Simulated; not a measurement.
The numbers below are computed, except where a source is named.
Ts, 117 electrons, occupied as [Rn] 5f14 6d9.75 7s2 7p5 7d0.25 (fractional occupations, a model configuration). Level of theory: Dirac Kohn-Sham, LDA (Slater exchange, VWN5 correlation), spin-unpolarised, spherical densities, point nucleus; open shells fill j = l - 1/2 first (a radial shooting solver on a logarithmic mesh with Libxc functionals).

Unscreened Slater integrals over Kohn-Sham orbitals (hartree). Large and small components are both included. Empty in this configuration: 7d5/2.

integral,value
"F0(7d3/2,7d3/2)",0.048934
"F2(7d3/2,7d3/2)",0.023637
"F0(7d3/2,7p3/2)",0.068618
"F2(7d3/2,7p3/2)",0.0085499
"G1(7d3/2,7p3/2)",0.0052489
"G3(7d3/2,7p3/2)",0.0031277
"F0(7d3/2,7p1/2)",0.069056
"G1(7d3/2,7p1/2)",0.0017022
"F0(7d3/2,7s1/2)",0.069164
"G2(7d3/2,7s1/2)",0.00061102
"F0(7d3/2,7d5/2)",0.047912
"F2(7d3/2,7d5/2)",0.023610
"G2(7d3/2,7d5/2)",0.023586
"G4(7d3/2,7d5/2)",0.015208
"F0(7p3/2,7p3/2)",0.29452
"F2(7p3/2,7p3/2)",0.15875
"F0(7p3/2,7p1/2)",0.33621
"G2(7p3/2,7p1/2)",0.14002
"F0(7p3/2,7s1/2)",0.34973
"G1(7p3/2,7s1/2)",0.13332
"F0(7p3/2,7d5/2)",0.063815
"F2(7p3/2,7d5/2)",0.0063988
"G1(7p3/2,7d5/2)",0.0031092
"G3(7p3/2,7d5/2)",0.0018659
"F0(7p1/2,7p1/2)",0.41350
"F0(7p1/2,7s1/2)",0.44400
"G1(7p1/2,7s1/2)",0.29831
"F0(7p1/2,7d5/2)",0.064064
"G3(7p1/2,7d5/2)",0.00057033
"F0(7s1/2,7s1/2)",0.48435
"F0(7s1/2,7d5/2)",0.064127
"G2(7s1/2,7d5/2)",0.00028253
"F0(7d5/2,7d5/2)",0.047015
"F2(7d5/2,7d5/2)",0.023704
"F4(7d5/2,7d5/2)",0.015377

Time and hardware: the calculation behind this needed 0.3 s on one thread of Arm Neoverse V2. The host was shared, so the time is rough.
